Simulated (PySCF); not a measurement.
CH5BF2O, neutral, multiplicity 1.

```xyz
10

B      0.6478    -0.5022     0.4616
H      1.8044    -0.8313     0.2720
F      0.4343     0.4676     1.3969
F     -0.3060    -1.4649     0.4395
C     -0.9772     0.9226    -1.1013
O      0.3209     0.3313    -1.0002
H     -1.1120     1.7015    -0.3378
H     -1.6900     0.1101    -0.9234
H     -1.1155     1.3282    -2.1123
H      1.0148     0.9924    -1.1242
```
Charge 0, spin multiplicity 1.

Geometry: PBE0-D3(BJ)/def2-SVP. The structure was generated by enumeration; whether it is a known compound was not checked.

These are HF/pcSseg-1 in PySCF values and carry that method's errors. Non-relativistic, no solvent.

### Question
Give the absolute GIAO shielding of each atom: isotropic value and principal components (ppm). (An estimate is asked for; the answer gives what the named calculation found.)

### Answer

```csv
atom,σ(iso),σ11,σ22,σ33,span
B1,110.0,104.6,110.7,114.5,9.9
H2,28.7,25.8,26.9,33.3,7.5
F3,359.5,297.3,380.7,400.4,103.1
F4,366.2,308.6,380.6,409.3,100.7
C5,144.1,118.9,125.7,187.7,68.8
O6,296.1,244.5,285.8,358.0,113.6
H7,28.0,23.5,26.7,33.7,10.2
H8,27.6,23.1,26.8,32.8,9.7
H9,28.2,23.8,26.0,34.7,10.9
H10,29.5,20.6,25.0,42.9,22.3
```
